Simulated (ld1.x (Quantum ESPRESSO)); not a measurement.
## Logarithmic derivatives: Dy, PAW

```json
{
  "Element": "Dy",
  "Generator": "ld1.x (Quantum ESPRESSO) 7.5",
  "Type": "PAW",
  "Functional": "PW91",
  "Relativity": "scalar-relativistic",
  "Frozen core": "[Kr] 4d10",
  "Valence charge": "20",
  "Reference configuration": "4f9 5s2 5p6 5d1 6s2 6p0",
  "Partial waves": "5s (bound): rcut 1.70, rcutus 2.05 bohr; 6s (bound): rcut 1.70, rcutus 2.05 bohr; 5p (bound): rcut 2.10, rcutus 2.90 bohr; 6p (bound, empty): rcut 2.10, rcutus 2.90 bohr; 5d (bound): rcut 1.85, rcutus 2.25 bohr; 5d channel at 2.95 Ry: rcut 1.85, rcutus 2.25 bohr; 4f (bound): rcut 1.10, rcutus 1.35 bohr; 4f channel at -0.15 Ry: rcut 1.10, rcutus 1.35 bohr",
  "Local potential": "all-electron potential smoothed inside 1.25 bohr (lloc = -1)",
  "Core correction": "Bessel-smoothed model core, default radius (core density twice the valence density)",
  "Augmentation charge": "BESSEL, radius 1.20 bohr"
}
```

The phase is arctan(r·u′/u) with u = r·R(r), unwrapped; energies in Ry, scanned from -6 to 5 Ry. A pole is an energy at which the radial function vanishes at the test radius. The pseudo phase is shifted by a multiple of π to meet the all-electron one at the reference energy, and phase errors are pseudo minus all-electron; the curves can meet again beyond the range given. Levels narrower than the energy grid can be missing from the lists of poles.

**Question.** For each channel, where are the poles, and over which energies does the pseudopotential scatter like the atom?

**Answer.**

```tsv
channel	radius (bohr)	reference energy (Ry)	poles, all-electron	poles, pseudo	unbroken range about the reference energy with phases within 0.05 rad	phase error 1 Ry above the reference energy (rad)
s	3.13	-0.32	-3.87, 1.64	-3.87, 1.65	below 4.3	+0.000
p	3.13	-0.10	-2.02, 2.83	-2.02, -0.95, 1.13	-0.6 to 0.1	-0.557
d	3.13	-0.17	0.37, 4.96	0.37, 4.97	the whole range	+0.000
f	3.13	-0.68	-0.66, 2.94	-0.66, 2.94	the whole range	-0.000
```

Note: ghost state, extra bound levels that the all-electron valence spectrum of the same l lacks: s at -95.7 eV (p not tested). A true bound ghost makes a file unfit for plane-wave use. Its overlap operator is not positive definite in a basis up to 400 Ry (lowest eigenvalue p -0.81), so the file is unfit for use: the generalised eigenproblem breaks down once the basis is large enough, and its test numbers describe a broken file.

Phases in the s channel:

| E (Ry) | all-electron | pseudo |
| --- | --- | --- |
| -6.00 | 1.429 | 1.429 |
| -5.74 | 1.425 | 1.425 |
| -5.48 | 1.421 | 1.421 |
| -5.22 | 1.416 | 1.416 |
| -4.96 | 1.410 | 1.410 |
| -4.70 | 1.403 | 1.403 |
| -4.44 | 1.394 | 1.394 |
| -4.18 | 1.378 | 1.378 |
| -3.92 | 1.066 | 1.067 |
| -3.66 | -1.733 | -1.733 |
| -3.40 | -1.754 | -1.754 |
| -3.14 | -1.768 | -1.768 |
| -2.88 | -1.782 | -1.782 |
| -2.62 | -1.798 | -1.798 |
| -2.36 | -1.816 | -1.816 |
| -2.10 | -1.838 | -1.838 |
| -1.84 | -1.866 | -1.866 |
| -1.58 | -1.903 | -1.903 |
| -1.32 | -1.955 | -1.955 |
| -1.06 | -2.035 | -2.035 |
| -0.80 | -2.170 | -2.170 |
| -0.54 | -2.438 | -2.438 |
| -0.28 | -3.019 | -3.019 |
| -0.02 | -3.795 | -3.795 |
| 0.24 | -4.229 | -4.229 |
| 0.50 | -4.431 | -4.431 |
| 0.76 | -4.542 | -4.541 |
| 1.02 | -4.612 | -4.611 |
| 1.28 | -4.661 | -4.661 |
| 1.54 | -4.699 | -4.699 |
| 1.80 | -4.731 | -4.731 |
| 2.06 | -4.760 | -4.759 |
| 2.32 | -4.787 | -4.786 |
| 2.58 | -4.814 | -4.813 |
| 2.84 | -4.844 | -4.842 |
| 3.10 | -4.878 | -4.875 |
| 3.36 | -4.921 | -4.917 |
| 3.62 | -4.978 | -4.971 |
| 3.88 | -5.064 | -5.050 |
| 4.14 | -5.209 | -5.181 |
| 4.40 | -5.505 | -5.434 |
| 4.66 | -6.157 | -5.993 |
| 4.92 | -6.933 | -6.790 |

Run time: the calculation behind this needed 2 s of wall time on one thread (processor not recorded).
